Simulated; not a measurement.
Input file:

```yaml
crystal:
  periodic: [false, false, false]
  atoms:
    - { symbol: Si, position_ang: [-0.9886, -0.3269, -0.9429] }
    - { symbol: O, position_ang: [0.3434, -1.6157, -0.0349] }
    - { symbol: H, position_ang: [-0.8902, -1.222, -2.1446] }
    - { symbol: H, position_ang: [-2.2955, -0.7334, -0.4455] }
    - { symbol: Si, position_ang: [-0.038, 1.6405, -1.6919] }
    - { symbol: H, position_ang: [-0.2215, 0.157, 1.7247] }
    - { symbol: F, position_ang: [-0.9791, 0.5357, 0.8657] }
    - { symbol: H, position_ang: [0.6923, -1.2547, 1.1415] }
    - { symbol: "N", position_ang: [0.7358, -0.5768, 2.2926] }
    - { symbol: H, position_ang: [1.1055, -1.7412, -0.5949] }
    - { symbol: H, position_ang: [0.9836, 1.4234, -2.7292] }
    - { symbol: H, position_ang: [-1.0905, 2.448, -2.3179] }
    - { symbol: H, position_ang: [0.611, 2.4869, -0.6824] }
    - { symbol: H, position_ang: [1.6052, -0.1052, 2.4747] }
    - { symbol: H, position_ang: [0.4266, -1.1156, 3.0853] }
magnetization:
  spin_polarized: true
basis:
  gaussian: { orbitals: STO-3G }
hamiltonian:
  xc: b3lyp
  dispersion: d4
md:
  timestep: 0.5
  n_steps: 150
  ensemble: nve
  temperature: 600.0
  initial_velocities: maxwell_boltzmann
  seed: 896071
```

Command:

```bash
$ dft run input.yaml --threads 1 --pin off --max-ram 2048MiB --backend cpu --events-out ev --progress --plain --runs-dir out
```

Hardware: 1 thread of AMD EPYC 9R45 96-Core Processor (Zen 5) (shared host).

Roughly how long does this run take, and how much memory?

5.5 min, with a peak of 0.2 GiB, for 151 ionic steps.
